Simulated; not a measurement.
The numbers below are computed, except where a source is named.
All-electron atom: Ra64+ in [Ar] 3d6. Code: a radial shooting solver on a logarithmic mesh with Libxc functionals. Model: Dirac Kohn-Sham, LB94 model potential, spin-unpolarised, spherical densities, finite nucleus; open shells fill j = l - 1/2 first; Fermi nuclear charge, rms radius 5.7211 fm.

Radial electron density D(r) = 4 pi r^2 rho(r):

r (bohr),D(r) (e/bohr)
0.001511,31.13
0.001676,35.48
0.001875,40.70
0.002081,46.05
0.002327,52.37
0.002582,58.73
0.002888,66.09
0.003205,73.32
0.003585,81.44
0.003977,89.16
0.004449,97.48
0.004936,105.0
0.005521,112.6
0.006176,119.5
0.006853,124.8
0.007665,129.1
0.008505,131.7
0.009513,132.7
0.01056,131.9
0.01181,129.6
0.0131,126.3
0.01465,122.2
0.01626,118.7
0.01819,116.0
0.02018,115.5
0.02257,117.8
0.02504,122.8
0.02801,130.8
0.03108,139.9
0.03477,149.6
0.03858,156.6
0.04315,159.9
0.04788,157.7
0.05355,149.4
0.0599,136.4
0.06646,122.7
0.07434,109.8
0.08249,102.3
0.09226,100.7
0.1024,104.1
0.1145,109.6
0.1271,112.2
0.1421,108.3
0.1577,97.03
0.1764,78.03
0.1957,57.48
0.2189,36.58
0.2429,21.22
0.2717,10.19
0.3015,4.438
0.3372,1.518
0.3741,0.4676
0.4185,0.1060
0.4643,0.02140
0.5194,0.002934

D(r) has 3 maxima, at r = 0.00951, 0.0435, 0.127 bohr, and minima at 0.0195, 0.0894 bohr, inside which lie 2.07, 11.21 electrons.

Timing: the run behind this took 0.11 s of wall time on one thread (processor not recorded).
